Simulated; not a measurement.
Saddle point of C2H9AlSi, singlet (C₂H₉AlSi ([CH3][Al]([CH3])[SiH3]) → C₂H₉AlSi ([CH3][AlH][CH2][SiH3]); bonds formed: Al1–H4, Si2–C3; bonds broken: Al1–Si2, C3–H4), PBE0-D4/def2-TZVP structure:

```tsv
atom	x (Å)	y (Å)	z (Å)
Al1	-0.7035	-0.1618	-0.3112
Si2	1.1284	0.3515	1.5322
C3	-0.6274	-1.9870	-0.1111
H4	0.8084	-0.7954	0.2762
C5	-0.8423	1.2840	-1.6096
H6	0.5203	1.6573	1.9316
H7	2.5227	0.6537	1.1150
H8	1.1292	-0.5651	2.6985
H9	-1.0105	-2.7765	-0.7591
H10	-0.3311	-2.3757	0.8627
H11	-1.3552	2.1568	-1.1984
H12	-1.3923	0.9538	-2.4951
H13	0.1534	1.6043	-1.9313
```

Energies are electronic, without zero-point energy. Barriers and step energies count from the start structure reached by relaxing down the imaginary mode; all methods use the PBE0-D4 structures, on which another method's saddle can fall below an end. Computed with an electronic-structure code (basis: def2-TZVPP, with def2-QZVPP for the basis limit); correlated methods freeze the cores. B3LYP uses VWN-RPA correlation. Extrapolation: Hartree–Fock as exp(−7.88 √X), correlation as X^−2.97.

```tsv
method	barrier (eV)	step energy (eV)
SPW92	2.667	0.058
PBE-D4	?	0.088
BLYP-D4	2.796	-0.001
r2SCAN-D4	2.918	-0.008
B97M-V	2.993	-0.109
PBE0-D4	?	0.043
B3LYP-D4	3.050	-0.025
r2SCAN0-D4	3.150	-0.029
BHLYP-D4	3.398	-0.074
CAM-B3LYP-D4	3.266	-0.062
wB97X-V	?	-0.045
wB97M-V	3.194	-0.105
B2PLYP	3.101	-0.044
PBE-QIDH	3.242	-0.036
RPA on PBE	3.036	-0.054
HF	3.936	-0.107
MP2	3.106	-0.126
CCSD	3.297	-0.045
CCSD(T)	3.102	-0.040
```

**Question.** Fill in the withheld barriers. (To be estimated.)

**Answer.** By the calculation: wB97X-V 3.368; PBE0-D4 3.085; PBE-D4 2.778 eV. Each is the energy of the saddle less that of the start structure, by the same method.

For comparison, the barrier by CCSD(T) at an estimated basis limit (MP2 extrapolated from triple and quadruple zeta, plus CCSD(T) − MP2 in triple zeta) is 3.085 eV.

T1 diagnostic: at most 0.015. The restricted Hartree–Fock reference is unstable towards an unrestricted one at one or more of these structures. A large double-excitation amplitude points to some diradical character; no triplet was computed.

Labels in which every atom is bracketed show which atoms are joined, not bond orders.

For scale, one of the runs: CCSD(T)/def2-TZVPP, 272 basis functions, launched by `dft run in.yaml --threads 4 --pin off --events-out ev --progress --plain --max-ram 9574MiB`. Time: 3.1 min of wall clock on 4 CPU threads of an Arm Neoverse N1; the host was shared. Peak host memory: 6.7 GiB.
